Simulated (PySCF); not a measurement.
## Finite-field polarisability of Ga⁺ (gallium, charge +1)

[Ar] 3d10 4s2, closed-shell 1S. Calculation: PySCF 2.14, in aug-cc-pVTZ-PP with one added diffuse shell each of s, d, f type with ECP10MDF (7s5p5d3f, 68 functions); scalar relativity through the core potential. Frozen: 3s2 3p6 3d10. Energy changes in a uniform field (μhartree):

```csv
axis,F (au),HF,MP2,CCSD,CCSD(T)
x,0.0031,-101.588,-98.182,-95.825,-95.825
x,0.0062,-406.453,-392.823,-383.398,-383.398
```

Question: Derive α along x at CCSD(T) from the two fields.

Answer: With ΔE = −αF²/2 − γF⁴/24, α = −(16 ΔE(F) − ΔE(2F))/(6F²) = 19.94 bohr³.

Question: And the mean polarisability at each level?

Answer: HF 21.14, MP2 20.43, CCSD 19.94, CCSD(T) 19.94 bohr³.

The same two fields give the second hyperpolarisability, to two digits from the fit; its basis error is larger: HF 2200, MP2 2100, CCSD 2100, CCSD(T) 2100 au.
